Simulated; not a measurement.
Program: an electronic-structure code.

input.yaml

```yaml
crystal:
  periodic: [false, false, false]
  atoms:
    - { symbol: "N", position_ang: [0.172514, -1.46983, 2.27322] }
    - { symbol: Si, position_ang: [0.771459, -0.447994, 0.959759] }
    - { symbol: C, position_ang: [0.086666, -0.77452, -0.770305] }
    - { symbol: B, position_ang: [0.232063, 0.642207, -1.520291] }
    - { symbol: F, position_ang: [1.32452, 0.82222, -2.258295] }
    - { symbol: Al, position_ang: [-1.158999, 2.153514, -1.144499] }
    - { symbol: H, position_ang: [0.483958, -2.441628, 2.038621] }
    - { symbol: H, position_ang: [-0.84664, -1.510616, 1.974707] }
    - { symbol: H, position_ang: [0.34527, 0.930598, 1.32178] }
    - { symbol: H, position_ang: [2.239508, -0.45679, 1.018126] }
    - { symbol: H, position_ang: [0.766642, -1.57365, -1.239004] }
    - { symbol: H, position_ang: [-0.940304, -1.187638, -0.756799] }
    - { symbol: H, position_ang: [-1.243498, 3.116584, 0.005617] }
    - { symbol: H, position_ang: [-2.421431, 2.209049, -2.056729] }
basis:
  gaussian: { orbitals: STO-3G }
hamiltonian:
  xc: pbe
md:
  timestep: 0.25
  n_steps: 25
  ensemble: nvt_langevin
  temperature: 300.0
  initial_velocities: maxwell_boltzmann
  seed: 468037
  friction: 0.005
  temperature_schedule: [{ n_steps: 500, end_temperature: 100.0 }]
scf:
  lower_state_search: "off"
```

Launched with:

```bash
$ dft run input.yaml --threads 1 --pin off --max-ram 2048MiB --backend cpu --events-out ev --progress --plain --runs-dir out
```

Task: What happens when this is run?

Result: The input was rejected before any iteration.

```
Error: invalid value for `md.temperature_schedule`: takes 500 steps (the sum of its n_steps), more than the run's md.n_steps: 25 — raise that, or shorten the schedule
```

The PBE/STO-3G dynamics run behind this (14 atoms in its input) lasted 0.02 s of wall time on one thread of Intel Xeon 6975P-C (Granite Rapids). The host was shared, so the time is rough. The program was a development build.
